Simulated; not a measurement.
Geometry optimisation, DFT PBE-D3(BJ), scalar-relativistic, plane waves, PAW.

Input:

```yaml
accuracy: low
crystal:
  lattice:
    - [8.051748, 0.0, 0.0]
    - [0.0, 8.051748, 0.0]
    - [0.0, 0.0, 8.051748]
  atoms:
    - { symbol: C, position: [0.7078167, 0.2161981, 0.3687959] }
    - { symbol: C, position: [0.7331829, 0.0439726, 0.4198907] }
    - { symbol: "N", position: [0.7536441, -0.09495, 0.4611054] }
    - { symbol: H, position: [0.7828026, 0.2991142, 0.4454868] }
    - { symbol: H, position: [0.7438155, 0.2321325, 0.2390668] }
    - { symbol: H, position: [0.577274, 0.2501381, 0.3824386] }
    - { symbol: C, position: [0.2057912, 0.5733382, 0.5528489] }
    - { symbol: C, position: [0.0555848, 0.5675827, 0.6544395] }
    - { symbol: "N", position: [-0.0655766, 0.5629402, 0.7363857] }
    - { symbol: H, position: [0.3028937, 0.6427973, 0.6170827] }
    - { symbol: H, position: [0.2505943, 0.4476837, 0.5287017] }
    - { symbol: H, position: [0.1796988, 0.6339712, 0.4344332] }
    - { symbol: C, position: [0.2767295, 0.9216723, 0.9388189] }
    - { symbol: C, position: [0.335403, 1.0556137, 1.0462101] }
    - { symbol: "N", position: [0.382731, 1.1636551, 1.1328353] }
    - { symbol: H, position: [0.2574995, 0.8087709, 1.011365] }
    - { symbol: H, position: [0.1594664, 0.9566626, 0.8804709] }
    - { symbol: H, position: [0.3679837, 0.8963108, 0.8418193] }
    - { symbol: C, position: [0.6580118, 0.7830569, 0.8841419] }
    - { symbol: C, position: [0.5936008, 0.6674782, 1.008273] }
    - { symbol: "N", position: [0.5416448, 0.5742486, 1.1084011] }
    - { symbol: H, position: [0.7856323, 0.8174814, 0.9142654] }
    - { symbol: H, position: [0.6560497, 0.7255212, 0.7614013] }
    - { symbol: H, position: [0.5820162, 0.8952823, 0.8810505] }
    - { symbol: C, position: [0.6051152, 0.3995812, 0.6953045] }
    - { symbol: C, position: [0.6835149, 0.266469, 0.7904378] }
    - { symbol: "N", position: [0.7467548, 0.1590963, 0.8671755] }
    - { symbol: H, position: [0.5832176, 0.5071211, 0.7748979] }
    - { symbol: H, position: [0.6852484, 0.4368583, 0.5925011] }
    - { symbol: H, position: [0.4864312, 0.3573973, 0.645164] }
    - { symbol: C, position: [0.9428397, 0.9185845, 0.1568157] }
    - { symbol: C, position: [0.9452138, 0.7438964, 0.1078853] }
    - { symbol: "N", position: [0.9471288, 0.6029874, 0.0684164] }
    - { symbol: H, position: [0.8149422, 0.9617096, 0.169539] }
    - { symbol: H, position: [1.0064102, 0.9346383, 0.2754771] }
    - { symbol: H, position: [1.0053364, 0.9940947, 0.0631577] }
basis:
  ecutwfc: 420.0
kpoints:
  mp_grid: { grid: [1, 1, 1] }
hamiltonian:
  xc: pbe
  dispersion: d3bj
scf:
  occupations: { method: fermi_dirac, width: 0.02 }
  lower_state_search: "off"
relax:
  f_tol: 0.3
  max_steps: 15
  adjacent_minimum: "off"
```

Launched with:

```bash
$ dft run input.yaml --threads 1 --pin off --max-ram 3072MiB --backend cpu --events-out ev --progress --plain --runs-dir out
```

**Question.** Where does it end, and by what steps?

**Answer.** The run ended unconverged. The force dipped under the threshold on the way, but the program's further checks kept it going. Limits of this set-up: coarse k mesh, low accuracy level. After 14 steps the energy has fallen by 1.956 eV; N3 moved furthest, 2.16 Å.

| step | energy less start (eV) | largest force component (eV/Å) | accepted |
| --- | --- | --- | --- |
| 0 | 0.0000 | 1.681 | yes |
| 1 | -0.4605 | 0.351 | yes |
| 2 | -0.7501 | 0.600 | yes |
| 3 | -0.9969 | 0.482 | yes |
| 4 | -1.2037 | 0.820 | yes |
| 5 | -1.3606 | 0.616 | yes |
| 6 | -1.5035 | 0.387 | yes |
| 7 | -1.5993 | 0.320 | yes |
| 8 | -1.6956 | 0.294 | yes |
| 9 | -1.7716 | 0.429 | yes |
| 10 | -1.8303 | 0.584 | yes |
| 11 | -1.8775 | 0.668 | yes |
| 12 | -1.9203 | 0.817 | yes |
| 13 | -1.9418 | 0.909 | yes |
| 14 | -1.9560 | 0.593 | yes |

```xyz
36
Lattice="8.0517 0.0000 0.0000 0.0000 8.0517 0.0000 0.0000 0.0000 8.0517" Properties=species:S:1:pos:R:3
C 5.340 2.191 2.700
C 4.728 1.140 3.492
N 4.247 0.312 4.157
H 6.067 2.751 3.307
H 5.851 1.762 1.830
H 4.575 2.883 2.324
C 2.033 4.219 3.780
C 0.663 4.254 4.260
N -0.438 4.281 4.635
H 2.636 4.984 4.289
H 2.469 3.228 3.972
H 2.067 4.412 2.697
C 1.866 7.761 6.808
C 2.528 8.489 7.879
N 3.058 9.075 8.734
H 1.768 6.702 7.087
H 0.858 8.178 6.657
H 2.450 7.849 5.878
C 5.520 6.246 7.055
C 4.885 5.702 8.239
N 4.385 5.257 9.190
H 6.312 5.570 6.700
H 4.787 6.399 6.249
H 5.975 7.221 7.285
C 4.986 2.767 6.556
C 6.030 1.909 7.069
N 6.868 1.215 7.480
H 4.422 3.207 7.389
H 5.438 3.556 5.938
H 4.304 2.170 5.938
C 7.591 7.176 2.155
C 8.094 6.073 1.346
N 8.498 5.201 0.680
H 6.688 6.863 2.696
H 8.357 7.494 2.875
H 7.356 8.023 1.492
```

Time of the run: 93 s on 1 thread of Arm Neoverse N1, on a shared host, peak memory 0.47 GiB.
